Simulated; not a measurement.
These are B3LYP-D3(BJ)/def2-TZVP values and carry that method's errors. In this run the bonds changed from the drawn structure [SiH2]=C1[SiH]=[SiH]1. No frequencies were computed at this level; a stability line speaks of the orbitals, not of the geometry.

Input:
```yaml
crystal:
  periodic: [false, false, false]
  atoms:
    - { symbol: Si, position_ang: [1.762042, 0.309354, 0.351639] }
    - { symbol: C, position_ang: [0.038457, 0.153033, -0.072998] }
    - { symbol: Si, position_ang: [-0.906238, -1.170011, 0.376126] }
    - { symbol: Si, position_ang: [-0.797917, 1.315996, -0.961615] }
    - { symbol: H, position_ang: [1.935448, 0.312222, 1.823867] }
    - { symbol: H, position_ang: [2.541355, -0.814274, -0.220778] }
    - { symbol: H, position_ang: [-2.340936, -1.294208, 0.019586] }
    - { symbol: H, position_ang: [-2.232212, 1.187888, -1.315826] }
basis:
  gaussian: { orbitals: def2-tzvp }
hamiltonian:
  xc: b3lyp
  dispersion: d3bj
relax:
  max_steps: 150
```

Output:

```
[...]
relax step  23: F+E_penalty+E_count = -24734.17422300 eV  Δ(F+E_penalty+E_count) = -2.506e-2 eV  max|allowed force component| = 1.050e-1 eV/Å  Δτ_max = 0.0970 Å  (33 SCF iters, accepted)
these checks for a lower state are left out or cut short: starts, cluster_reference, orbital_swaps, neighbouring_geometries, increment
1139 factors; their error is unknown
mean field evaluation 224: about -24733.6815 eV, gradient 1.3e-3 eV
mean field -24733.68153544 eV, -908.9460313361 hartree, gradient 1.2e-5 eV, S^2 0.000000; 0 other end points of the search recorded, 0 dependent functions left out
reference -24733.68180821 eV, -908.9460413601 hartree; 26, 26 occupied and 140, 140 virtual orbitals, 1139 factors
relax step  24: F+E_penalty+E_count = -24734.17554593 eV  Δ(F+E_penalty+E_count) = -1.323e-3 eV  max|allowed force component| = 7.882e-2 eV/Å  Δτ_max = 0.0154 Å  (34 SCF iters, accepted)
these checks for a lower state are left out or cut short: starts, cluster_reference, orbital_swaps, neighbouring_geometries, increment
1139 factors; their error is unknown
mean field -24733.68289299 eV, -908.9460812251 hartree, gradient 1.0e-5 eV, S^2 0.000000; 0 other end points of the search recorded, 0 dependent functions left out
reference -24733.68316572 eV, -908.9460912478 hartree; 26, 26 occupied and 140, 140 virtual orbitals, 1139 factors
relax step  25: F+E_penalty+E_count = -24734.17724549 eV  Δ(F+E_penalty+E_count) = -1.700e-3 eV  max|allowed force component| = 6.947e-2 eV/Å  Δτ_max = 0.0360 Å  (32 SCF iters, accepted)
these checks for a lower state are left out or cut short: starts, cluster_reference, orbital_swaps, neighbouring_geometries, increment
1139 factors; their error is unknown
mean field -24733.68542337 eV, -908.9461742149 hartree, gradient 1.2e-5 eV, S^2 0.000000; 0 other end points of the search recorded, 0 dependent functions left out
reference -24733.68569640 eV, -908.9461842486 hartree; 26, 26 occupied and 140, 140 virtual orbitals, 1139 factors
relax step  26: F+E_penalty+E_count = -24734.18040453 eV  Δ(F+E_penalty+E_count) = -3.159e-3 eV  max|allowed force component| = 1.213e-1 eV/Å  Δτ_max = 0.0893 Å  (33 SCF iters, accepted)
these checks for a lower state are left out or cut short: starts, cluster_reference, orbital_swaps, neighbouring_geometries, increment
1139 factors; their error is unknown
mean field -24733.68954762 eV, -908.9463257782 hartree, gradient 3.3e-5 eV, S^2 0.000000; 0 other end points of the search recorded, 0 dependent functions left out
reference -24733.68982215 eV, -908.9463358670 hartree; 26, 26 occupied and 140, 140 virtual orbitals, 1139 factors
relax step  27: F+E_penalty+E_count = -24734.18546202 eV  Δ(F+E_penalty+E_count) = -5.057e-3 eV  max|allowed force component| = 2.781e-1 eV/Å  Δτ_max = 0.1951 Å  (33 SCF iters, accepted)
these checks for a lower state are left out or cut short: starts, cluster_reference, orbital_swaps, neighbouring_geometries, increment
1139 factors; their error is unknown
mean field -24733.69353968 eV, -908.9464724837 hartree, gradient 2.4e-5 eV, S^2 0.000000; 0 other end points of the search recorded, 0 dependent functions left out
reference -24733.69381432 eV, -908.9464825765 hartree; 26, 26 occupied and 140, 140 virtual orbitals, 1139 factors
relax step  28: F+E_penalty+E_count = -24734.19037764 eV  Δ(F+E_penalty+E_count) = -4.916e-3 eV  max|allowed force component| = 2.743e-1 eV/Å  Δτ_max = 0.0443 Å  (33 SCF iters, accepted)
these checks for a lower state are left out or cut short: starts, cluster_reference, orbital_swaps, neighbouring_geometries, increment
1139 factors; their error is unknown
mean field evaluation 256: about -24733.6287 eV, gradient 5.4e-1 eV
mean field -24733.70762412 eV, -908.9469900771 hartree, gradient 2.0e-5 eV, S^2 0.000000; 0 other end points of the search recorded, 0 dependent functions left out
reference -24733.70789969 eV, -908.9470002041 hartree; 26, 26 occupied and 140, 140 virtual orbitals, 1139 factors
relax step  29: F+E_penalty+E_count = -24734.20717894 eV  Δ(F+E_penalty+E_count) = -1.680e-2 eV  max|allowed force component| = 6.794e-1 eV/Å  Δτ_max = 0.1951 Å  (37 SCF iters, accepted)
these checks for a lower state are left out or cut short: starts, cluster_reference, orbital_swaps, neighbouring_geometries, increment
1139 factors; their error is unknown
mean field -24733.72451892 eV, -908.9476109496 hartree, gradient 2.1e-5 eV, S^2 0.000000; 0 other end points of the search recorded, 0 dependent functions left out
reference -24733.72479388 eV, -908.9476210543 hartree; 26, 26 occupied and 140, 140 virtual orbitals, 1139 factors
relax step  30: F+E_penalty+E_count = -24734.22755628 eV  Δ(F+E_penalty+E_count) = -2.038e-2 eV  max|allowed force component| = 1.090e0 eV/Å  Δτ_max = 0.1957 Å  (39 SCF iters, accepted)
these checks for a lower state are left out or cut short: starts, cluster_reference, orbital_swaps, neighbouring_geometries, increment
1139 factors; their error is unknown
mean field -24733.73965145 eV, -908.9481670598 hartree, gradient 2.2e-5 eV, S^2 0.000000; 0 other end points of the search recorded, 0 dependent functions left out
reference -24733.73992203 eV, -908.9481770036 hartree; 26, 26 occupied and 140, 140 virtual orbitals, 1139 factors
relax step  31: F+E_penalty+E_count = -24734.25320044 eV  Δ(F+E_penalty+E_count) = -2.564e-2 eV  max|allowed force component| = 1.112e0 eV/Å  Δτ_max = 0.1999 Å  (37 SCF iters, accepted)
these checks for a lower state are left out or cut short: starts, cluster_reference, orbital_swaps, neighbouring_geometries, increment
1139 factors; their error is unknown
mean field -24733.78400364 eV, -908.9497969727 hartree, gradient 2.7e-5 eV, S^2 0.000000; 0 other end points of the search recorded, 0 dependent functions left out
reference -24733.78427599 eV, -908.9498069815 hartree; 26, 26 occupied and 140, 140 virtual orbitals, 1139 factors
relax step  32: F+E_penalty+E_count = -24734.29726216 eV  Δ(F+E_penalty+E_count) = -4.406e-2 eV  max|allowed force component| = 3.023e-1 eV/Å  Δτ_max = 0.1918 Å  (32 SCF iters, accepted)
these checks for a lower state are left out or cut short: starts, cluster_reference, orbital_swaps, neighbouring_geometries, increment
1139 factors; their error is unknown
mean field evaluation 288: about -24733.8060 eV, gradient 1.7e-1 eV
mean field -24733.80606247 eV, -908.9506076200 hartree, gradient 2.1e-5 eV, S^2 0.000000; 0 other end points of the search recorded, 0 dependent functions left out
reference -24733.80633551 eV, -908.9506176539 hartree; 26, 26 occupied and 140, 140 virtual orbitals, 1139 factors
relax step  33: F+E_penalty+E_count = -24734.31671993 eV  Δ(F+E_penalty+E_count) = -1.946e-2 eV  max|allowed force component| = 2.039e-1 eV/Å  Δτ_max = 0.1258 Å  (34 SCF iters, accepted)
these checks for a lower state are left out or cut short: starts, cluster_reference, orbital_swaps, neighbouring_geometries, increment
1139 factors; their error is unknown
mean field -24733.77781471 eV, -908.9495695337 hartree, gradient 1.6e-5 eV, S^2 0.000000; 0 other end points of the search recorded, 0 dependent functions left out
reference -24733.77808940 eV, -908.9495796285 hartree; 26, 26 occupied and 140, 140 virtual orbitals, 1139 factors
relax step  34: F+E_penalty+E_count = -24734.29270757 eV  Δ(F+E_penalty+E_count) = +2.401e-2 eV  max|allowed force component| = 4.839e-1 eV/Å  Δτ_max = 0.1411 Å  (37 SCF iters, rejected (line search))
these checks for a lower state are left out or cut short: starts, cluster_reference, orbital_swaps, neighbouring_geometries, increment
1139 factors; their error is unknown
mean field -24733.81969048 eV, -908.9511084399 hartree, gradient 2.1e-5 eV, S^2 0.000000; 0 other end points of the search recorded, 0 dependent functions left out
reference -24733.81996420 eV, -908.9511184992 hartree; 26, 26 occupied and 140, 140 virtual orbitals, 1139 factors
relax step  35: F+E_penalty+E_count = -24734.33170648 eV  Δ(F+E_penalty+E_count) = -1.499e-2 eV  max|allowed force component| = 6.551e-2 eV/Å  Δτ_max = 0.0547 Å  (33 SCF iters, accepted)
these checks for a lower state are left out or cut short: starts, cluster_reference, orbital_swaps, neighbouring_geometries, increment
1139 factors; their error is unknown
mean field -24733.81918762 eV, -908.9510899602 hartree, gradient 8.0e-6 eV, S^2 0.000000; 0 other end points of the search recorded, 0 dependent functions left out
reference -24733.81946083 eV, -908.9511000006 hartree; 26, 26 occupied and 140, 140 virtual orbitals, 1139 factors
relax step  36: F+E_penalty+E_count = -24734.33371313 eV  Δ(F+E_penalty+E_count) = -2.007e-3 eV  max|allowed force component| = 1.380e-1 eV/Å  Δτ_max = 0.0594 Å  (33 SCF iters, accepted)
these checks for a lower state are left out or cut short: starts, cluster_reference, orbital_swaps, neighbouring_geometries, increment
1139 factors; their error is unknown
mean field evaluation 320: about -24733.8233 eV, gradient 1.9e-5 eV
mean field -24733.82329558 eV, -908.9512409251 hartree, gradient 1.9e-5 eV, S^2 0.000000; 0 other end points of the search recorded, 0 dependent functions left out
reference -24733.82356909 eV, -908.9512509762 hartree; 26, 26 occupied and 140, 140 virtual orbitals, 1139 factors
relax step  37: F+E_penalty+E_count = -24734.33674338 eV  Δ(F+E_penalty+E_count) = -3.030e-3 eV  max|allowed force component| = 6.557e-2 eV/Å  Δτ_max = 0.0265 Å  (33 SCF iters, accepted)
these checks for a lower state are left out or cut short: starts, cluster_reference, orbital_swaps, neighbouring_geometries, increment
1139 factors; their error is unknown
mean field -24733.82191592 eV, -908.9511902233 hartree, gradient 1.0e-5 eV, S^2 0.000000; 0 other end points of the search recorded, 0 dependent functions left out
reference -24733.82218914 eV, -908.9512002642 hartree; 26, 26 occupied and 140, 140 virtual orbitals, 1139 factors
relax step  38: F+E_penalty+E_count = -24734.33517656 eV  Δ(F+E_penalty+E_count) = +1.567e-3 eV  max|allowed force component| = 1.364e-1 eV/Å  Δτ_max = 0.0630 Å  (34 SCF iters, rejected (line search))
these checks for a lower state are left out or cut short: starts, cluster_reference, orbital_swaps, neighbouring_geometries, increment
1139 factors; their error is unknown
mean field -24733.82501892 eV, -908.9513042564 hartree, gradient 1.8e-5 eV, S^2 0.000000; 0 other end points of the search recorded, 0 dependent functions left out
reference -24733.82529207 eV, -908.9513142945 hartree; 26, 26 occupied and 140, 140 virtual orbitals, 1139 factors
relax step  39: F+E_penalty+E_count = -24734.33845612 eV  Δ(F+E_penalty+E_count) = -1.713e-3 eV  max|allowed force component| = 9.690e-2 eV/Å  Δτ_max = 0.0315 Å  (33 SCF iters, accepted)
these checks for a lower state are left out or cut short: starts, cluster_reference, orbital_swaps, neighbouring_geometries, increment
1139 factors; their error is unknown
mean field -24733.82506859 eV, -908.9513060819 hartree, gradient 1.2e-5 eV, S^2 0.000000; 0 other end points of the search recorded, 0 dependent functions left out
reference -24733.82534213 eV, -908.9513161342 hartree; 26, 26 occupied and 140, 140 virtual orbitals, 1139 factors
relax step  40: F+E_penalty+E_count = -24734.33848346 eV  Δ(F+E_penalty+E_count) = -2.735e-5 eV  max|allowed force component| = 4.985e-2 eV/Å  Δτ_max = 0.0281 Å  (33 SCF iters, accepted)
these checks for a lower state are left out or cut short: starts, cluster_reference, orbital_swaps, neighbouring_geometries, increment
1139 factors; their error is unknown
mean field -24733.82581461 eV, -908.9513334977 hartree, gradient 1.9e-5 eV, S^2 0.000000; 0 other end points of the search recorded, 0 dependent functions left out
reference -24733.82608792 eV, -908.9513435414 hartree; 26, 26 occupied and 140, 140 virtual orbitals, 1139 factors
relax step  41: F+E_penalty+E_count = -24734.33912222 eV  Δ(F+E_penalty+E_count) = -6.388e-4 eV  max|allowed force component| = 2.007e-2 eV/Å  Δτ_max = 0.0147 Å  (34 SCF iters, accepted)
these checks for a lower state are left out or cut short: starts, cluster_reference, orbital_swaps, neighbouring_geometries, increment
1139 factors; their error is unknown
mean field evaluation 352: about -24733.8258 eV, gradient 1.6e-1 eV
mean field -24733.82587671 eV, -908.9513357796 hartree, gradient 1.8e-5 eV, S^2 0.000000; 0 other end points of the search recorded, 0 dependent functions left out
reference -24733.82614995 eV, -908.9513458210 hartree; 26, 26 occupied and 140, 140 virtual orbitals, 1139 factors
relax step  42: F+E_penalty+E_count = -24734.33920074 eV  Δ(F+E_penalty+E_count) = -7.852e-5 eV  max|allowed force component| = 9.173e-3 eV/Å  Δτ_max = 0.0047 Å  (35 SCF iters, accepted)
1139 factors; their error is unknown
mean field -24733.82587671 eV, -908.9513357796 hartree, gradient 4.2e-5 eV, S^2 0.000000; 1 other end points of the search recorded, 0 dependent functions left out
reference -24733.82614995 eV, -908.9513458210 hartree; 26, 26 occupied and 140, 140 virtual orbitals, 1139 factors
Total energy: -24734.33947398 eV, -908.9702101312 hartree
Atom 0 at     0.987829     0.018251     0.272410 Å, force     0.009173     0.000953     0.004538 eV/Å
Atom 1 at    -0.941760    -0.016408    -0.257757 Å, force    -0.005347     0.005688    -0.006155 eV/Å
Atom 2 at    -0.696582    -1.681753     0.242644 Å, force    -0.003718    -0.008482     0.007353 eV/Å
Atom 3 at    -0.531983     1.660907    -0.580784 Å, force     0.001334     0.000983    -0.002029 eV/Å
Atom 4 at     1.438481     0.447367     1.607857 Å, force    -0.002390    -0.001366    -0.003697 eV/Å
Atom 5 at     2.071813    -0.380996    -0.641842 Å, force    -0.001925     0.001577     0.000460 eV/Å
Atom 6 at    -1.603683    -1.968119     1.405231 Å, force     0.003420     0.001363    -0.003759 eV/Å
Atom 7 at    -0.724117     1.920751    -2.047759 Å, force    -0.000546    -0.000716     0.003291 eV/Å
Dipole moment:     0.074077    -0.000500     0.020613 e Å
```

Cost: roughly 4 core-minutes.
